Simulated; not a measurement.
Reactions of `N[SiH](O)Br`.

Computed with an electronic-structure code on PBE0-D4/def2-TZVP structures; ΔE is electronic, products minus reactants. CCSD(T)/CBS is the MP2 limit (def2-TZVPP, def2-QZVPP) plus CCSD(T) − MP2 in def2-TZVPP, frozen cores. This one scheme is used for every species. DFT in def2-TZVPP. No spin–orbit coupling; open shells (•) take unrestricted orbitals. For Br, Ge outer-core shells are correlated without core-valence functions, which leaves a few kJ/mol of doubt a bond. Scalar relativity is left out up to krypton. One conformer a species, not always the lowest.

```json
{"reaction": "`N[SiH](O)Br` + `F[SiH]` → `N[SiH](F)Br` + `O[SiH]`", "CCSD(T)/CBS(def2) (kcal/mol)": "?"}
{"reaction": "`N[SiH](O)Br` + `C[O][GeH]([OH])[F]` → `CO[SiH](O)Br` + `[NH2][GeH]([OH])[F]`", "CCSD(T)/CBS(def2) (kcal/mol)": "?"}
{"reaction": "`N[SiH](O)Br` + CH₃NH₂ → `CN[SiH](O)Br` + NH₃", "CCSD(T)/CBS(def2) (kcal/mol)": "-0.7"}
{"reaction": "`N[SiH](O)Br` + `CC(=N)Cl` → `O[SiH](Cl)Br` + `CC(=N)N`", "CCSD(T)/CBS(def2) (kcal/mol)": "-11.8"}
{"reaction": "`N[SiH](O)Br` → HBr + `N[Si]O`", "CCSD(T)/CBS(def2) (kcal/mol)": "58.1"}
{"reaction": "`N[SiH](O)Br` + CH₃OH → `CO[SiH](N)Br` + H₂O", "CCSD(T)/CBS(def2) (kcal/mol)": "-1.0"}
{"reaction": "`N[SiH](O)Br` + `[OH][AlH2]` → `O[SiH](Br)[O][AlH2]` + NH₃", "CCSD(T)/CBS(def2) (kcal/mol)": "-17.0"}
{"reaction": "`N[SiH](O)Br` + `CO[SiH2][SiH2]Cl` → `CO[SiH](N)Br` + `O[SiH2][SiH2]Cl`", "CCSD(T)/CBS(def2) (kcal/mol)": "0.3"}
{"reaction": "`N[SiH](O)Br` → `[OH]`• + `N[SiH]Br`•", "CCSD(T)/CBS(def2) (kcal/mol)": "?"}
{"reaction": "`N[SiH](O)Br` + HCl → `N[SiH](Cl)Br` + H₂O", "CCSD(T)/CBS(def2) (kcal/mol)": "1.7"}
```

(1) Fill in the missing values. (Best estimate.)

Largest T1 diagnostic: 0.016, for `O[SiH]`.

Answers

(1) The program gave: `N[SiH](O)Br` + `F[SiH]` → `N[SiH](F)Br` + `O[SiH]`: -3.6 kcal/mol; `N[SiH](O)Br` + `C[O][GeH]([OH])[F]` → `CO[SiH](O)Br` + `[NH2][GeH]([OH])[F]`: -5.9 kcal/mol; `N[SiH](O)Br` → `[OH]`• + `N[SiH]Br`•: +135.4 kcal/mol.

Wall-clock times of runs on species here (2 to 12 atoms): PBE0-D4/def2-TZVPP single point (26 runs), 0.2 to 7.5 s each on 2 to 4 threads; CCSD(T)/def2-QZVPP single point (12 runs), 0.95 to 87 s each on 2 to 4 threads, plus one NVIDIA H100 GPU for 3 of the runs; MP2/def2-QZVPP single point (14 runs), 4.8 to 28 s each on 2 to 4 threads, plus one NVIDIA H100 GPU for 4 of the runs; PBE0-D4/def2-TZVP vibrational analysis (21 runs), 0.8 s to 3.2 min each on 2 to 4 threads. They ran on various AMD EPYC, Arm Neoverse and Intel Xeon processors (where recorded). Some hosts and some GPUs were shared, and the program was a development build.
